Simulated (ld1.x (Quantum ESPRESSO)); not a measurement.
rubidium: excitation energies, all-electron against ultrasoft

- Element: Rb
- Generator: ld1.x (Quantum ESPRESSO) 7.5
- Type: ultrasoft
- Functional: LDA (PZ)
- Relativity: fully relativistic
- Frozen core: [Ar] 3d10
- Valence charge: 9
- Reference configuration: 4s2 4p6 4d0.5 5s0.5 5p0
- Partial waves: 4s (bound): rcut 2.10, rcutus 2.65 bohr; 5s (bound): rcut 2.10, rcutus 2.65 bohr; 4p (bound): rcut 2.65, rcutus 3.50 bohr; 5p (bound, empty): rcut 2.65, rcutus 3.50 bohr; 4d (bound): rcut 3.30, rcutus 4.50 bohr; 4d channel at 0.55 Ry: rcut 3.30, rcutus 4.50 bohr
- Local potential: all-electron potential smoothed inside 2.50 bohr (lloc = -1)
- Core correction: a·sin(br)/r model core inside 2.80 bohr
- Augmentation charge: PSQ, radius 2.10 bohr

Open shells are filled in proportion to 2j + 1 (rel_dist='average').

Energies are relative to the spin-unpolarised reference configuration 4s2 4p6 4d0.5 5s0.5 5p0; without spin polarisation the order of configurations can differ from experiment. Not all tests gave a result: 3 of 7 tests not solved or not reliable. Left out of the table: 4s1 4p6 4d0 5s1 5p0 (solver errors, printed error -404 eV); 4s2 4p5 4d0 5s1 5p0 (solver errors, printed error -409 eV); 4s2 4p6 4d1 5s0 5p0 (solver errors, printed error -485 eV).

Its overlap operator is not positive definite in a basis up to 400 Ry (lowest eigenvalue s -0.02, p1/2 -29.43, p3/2 -123.26, d3/2 -1.64, d5/2 -1.57), so the file is unfit for use: the generalised eigenproblem breaks down once the basis is large enough, and its test numbers describe a broken file.

| valence configuration | charge | ΔE all-electron (eV) | error AE − PS (meV) |
| --- | --- | --- | --- |
| 4s2 4p6 4d0 5s1 5p0 | 0 | -1.157 | -0.2 |
| 4s2 4p6 4d0 5s0 5p0 | +1 | 3.120 | -5.4 |
| 4s2 4p6 4d0 5s0.5 5p0 | +0.5 | 0.502 | -0.4 |
| 4s2 4p6 4d0 5s0 5p1 | 0 | 0.463 | +9.1 |

The ghost test of this file was not conclusive.

The calculation behind this took 3.1 s on one thread (processor not recorded).
